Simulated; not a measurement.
## Relative stability

The two ends of one reaction step of CH₅BOS, singlet (PBE0-D4/def2-TZVP).

A:

| atom | x (Å) | y (Å) | z (Å) |
| --- | --- | --- | --- |
| B1 | -1.1165 | -0.7277 | 0.6050 |
| O2 | -0.3958 | 0.3643 | -0.2729 |
| C3 | 1.0141 | 0.2821 | -0.5697 |
| S4 | -2.1173 | -0.0564 | 1.7730 |
| H5 | -0.6614 | 1.1795 | 0.2006 |
| H6 | -0.7536 | -1.7942 | 0.2111 |
| H7 | 1.1766 | -0.7008 | -1.0035 |
| H8 | 1.5954 | 0.3929 | 0.3459 |
| H9 | 1.2585 | 1.0601 | -1.2897 |

B:

B1  (-0.853, -0.457, 0.375)
O2  (0.072, 0.467, 0.060)
C3  (1.241, 0.131, -0.661)
S4  (-2.335, -0.002, 1.294)
H5  (-2.042, 1.304, 1.415)
H6  (-0.734, -1.608, 0.061)
H7  (1.267, -0.935, -0.905)
H8  (2.114, 0.385, -0.057)
H9  (1.268, 0.714, -1.583)
(Å)

Basis: def2-TZVPP; cores frozen in the correlated methods. B3LYP uses VWN-RPA correlation.

(1) Which structure is lower at CCSD(T), and by how much? (To be estimated.)

T1 diagnostic: at most 0.015.

Results:

(1) Computed: B, by 1.568 eV (electronic energy, against the other). By their contacts, A is CH₅BOS ([CH3][OH][BH][S]) and B is CH₅BOS ([CH3][O][BH][SH]).

All methods give the same order:

```json
{"method": "SPW92", "E(B) − E(A) (eV)": "-1.493"}
{"method": "PBE-D4", "E(B) − E(A) (eV)": "-1.535"}
{"method": "BLYP-D4", "E(B) − E(A) (eV)": "-1.566"}
{"method": "r2SCAN-D4", "E(B) − E(A) (eV)": "-1.576"}
{"method": "B97M-V", "E(B) − E(A) (eV)": "-1.598"}
{"method": "PBE0-D4", "E(B) − E(A) (eV)": "-1.599"}
{"method": "B3LYP-D4", "E(B) − E(A) (eV)": "-1.619"}
{"method": "r2SCAN0-D4", "E(B) − E(A) (eV)": "-1.614"}
{"method": "BHLYP-D4", "E(B) − E(A) (eV)": "-1.692"}
{"method": "CAM-B3LYP-D4", "E(B) − E(A) (eV)": "-1.665"}
{"method": "wB97X-V", "E(B) − E(A) (eV)": "-1.666"}
{"method": "wB97M-V", "E(B) − E(A) (eV)": "-1.593"}
{"method": "B2PLYP", "E(B) − E(A) (eV)": "-1.594"}
{"method": "PBE-QIDH", "E(B) − E(A) (eV)": "-1.605"}
{"method": "RPA on PBE", "E(B) − E(A) (eV)": "-1.595"}
{"method": "HF", "E(B) − E(A) (eV)": "-1.798"}
{"method": "MP2", "E(B) − E(A) (eV)": "-1.530"}
{"method": "CCSD", "E(B) − E(A) (eV)": "-1.626"}
{"method": "CCSD(T)", "E(B) − E(A) (eV)": "-1.568"}
```

Labels in which every atom is bracketed show which atoms are joined, not bond orders.

For scale, one of the runs: CCSD(T)/def2-TZVPP, 205 basis functions, launched by `dft run in.yaml --threads 4 --pin off --events-out ev --progress --plain --max-ram 9574MiB`. The run took 52 s on 4 CPU threads of an Arm Neoverse V1 (shared host), with 2.7 GiB of host memory at its peak.
